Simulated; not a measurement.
Kinetic energies: the exact non-interacting value of the Kohn-Sham orbitals and orbital-free approximations, as 100 (|E| - |E exact|)/|E exact|, negative where the magnitude is too small. Species: Cl2+ [Ne] 3s2 3p3; Sn4+ [Kr] 4d10. Calculated with a radial shooting solver on a logarithmic mesh with Libxc functionals: non-relativistic Kohn-Sham, PBE, spin-polarised, spherical densities, point nucleus. Every spin shell is full or empty, so the densities are truly spherical. Functionals are evaluated on that one density, not self-consistently.

functional          Cl2+     Sn4+
exact (hartree)  458.126  6019.26
Thomas-Fermi       -7.17    -5.29
von Weizsacker    -40.13   -58.41
TF + vW           +52.70   +36.30
TF + vW/9          -0.52    -0.67
LC94               +0.18    +0.08
APBEK              +0.30    +0.13
revAPBEK           +0.65    +0.31
Perdew 92          -0.51    -0.66
Thakkar            -0.05    -0.56
Pearson            -1.49    -0.91
LKT               +30.09   +19.22
PG1               +24.34   +15.11
DePristo-Kress     +0.09    -0.09
Ernzerhof          +0.09    -0.39

Cost: of two timed runs behind this, the shorter needed 0.09 s of wall time and the longer 0.14 s, on one thread (processor not recorded).
